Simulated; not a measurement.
The gradient vanishes at this geometry of [RhH4]−.

```xyz
5

Rh     0.4157    -0.0103     0.2976
H     -0.6237    -0.1312     1.5705
H      1.2910     0.1147    -1.0931
H     -0.5663     0.9162    -0.3218
H     -0.5167    -0.8896    -0.4533
```
Charge -1, spin multiplicity 1.

Minimum or saddle, according to MP2/def2-TZVPD with def2 ECPs, restricted, no frozen orbitals?

Saddle of order 2, 255i, 174i cm⁻¹. Harmonic wavenumbers (cm⁻¹): 255i, 174i, 618, 641, 677, 1558, 1961, 2435, 2468. The lowest imaginary mode moves mainly H5, H4, H3, H2. Stepping along it and relaxing lowers the energy by 7.96 kcal/mol: the bonds are kept, in a shape that is four-coordinate with largest angles of 144° and 144° (that point against this one: H–Rh 1.51/1.75 against 1.49/1.65 Å; sorted bond angles differing by up to 57°), and the point group is then C3v (minimum). Spin–orbit coupling is left out, which matters for heavy atoms.
